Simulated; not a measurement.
Input:

Input:
```yaml
crystal:
  periodic: [false, false, false]
  atoms:
    - {symbol: In, position_ang: [-0.00000000, -0.00000000, -0.61884241]}
    - {symbol: Cl, position_ang: [0.00000000, 0.00000000, 1.78372224]}
basis:
  gaussian:
    orbitals: def2-TZVPD
hamiltonian:
  xc: {name: wB97M-V}
total_charge: -1
magnetization: {spin_polarized: true, initial_magnetization: 1}
```

Task: Predict the final energy.

Result: -650.36490 Eh (wB97M-V/def2-TZVPD). The basis has 102 functions.

This state (charge -1, doublet) is run at the relaxed geometry of the species with charge 0 and multiplicity 3.
